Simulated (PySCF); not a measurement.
Ligand exchange on a metal centre used in film growth or etching (Ta OH-CH3). Isolated molecules, 0 K electronic values unless said otherwise. One relaxed conformer stands for each flexible species; it need not be the lowest.

Level of theory: TPSSh-D3(BJ)/def2-TZVP // TPSS-D3(BJ)/def2-SVP (PySCF). All candidates: neutral, multiplicity 1. 

* **HOMO–LUMO gap**: 5.45 eV
* **LUMO**: -1.01 eV
* **HOMO**: -6.46 eV

**Question.** Identify which member has these values.
A. [Ta(OH)2(CH3)3]
B. [Ta(OH)3(CH3)2]
C. [Ta(OH)5]
D. [Ta(OH)(CH3)4]

**Answer.** B, [Ta(OH)3(CH3)2]. The others give [Ta(OH)(CH3)4]: 4.17 eV, -2.13 eV, -6.30 eV; [Ta(OH)5]: 6.28 eV, -1.35 eV, -7.63 eV; [Ta(OH)2(CH3)3]: 4.88 eV, -1.47 eV, -6.36 eV
